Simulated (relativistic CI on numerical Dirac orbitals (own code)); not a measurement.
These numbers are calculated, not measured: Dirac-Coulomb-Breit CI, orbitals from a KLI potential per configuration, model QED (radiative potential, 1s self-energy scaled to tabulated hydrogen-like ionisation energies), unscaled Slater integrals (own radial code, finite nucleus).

The strongest absorption lines from the ground level of an ion, among the configurations computed and to levels below about 1120 eV (vacuum wavelength in Å, gf): 24.631 (6.7), 24.744 (0.88), 24.823 (4.3), 25.941 (4.4), 26.135 (0.76), 30.438 (1.9), 30.470 (0.69), 31.137 (0.81).

Task: Which ion is it?
A. Nh⁶⁶⁺
B. Lr⁵⁶⁺
C. Lr⁵⁸⁺
D. Hs⁶¹⁺

Result: B. Lr⁵⁶⁺ has 47 electrons and the ground level 4s2.4p6.4d10.4f 2F°_5/2; the strongest line goes to 4s2.4p6.4d9.4f2 2F_5/2. The pattern of lines fixes the number of electrons, and along that sequence the line energies rise steadily with the charge (about as its square where n changes within one kind of shell, about linearly where n is kept but much faster in heavy ions where fine structure, which grows about as Z⁴, sets the gap, and irregularly where shells cross), which fixes Z. Configurations outside the model, such as inner-shell arrays, can give stronger lines. At this charge energies of transitions that change n are usually good to better than 1 %, and those within a shell (Δn = 0) to a few per cent.

LS names give the leading component of a level, which can be under half, so a name can repeat, a term be missing and a line seem to break the LS rules.

The run behind this took 1.2 s (wall time) on one thread (processor not recorded).
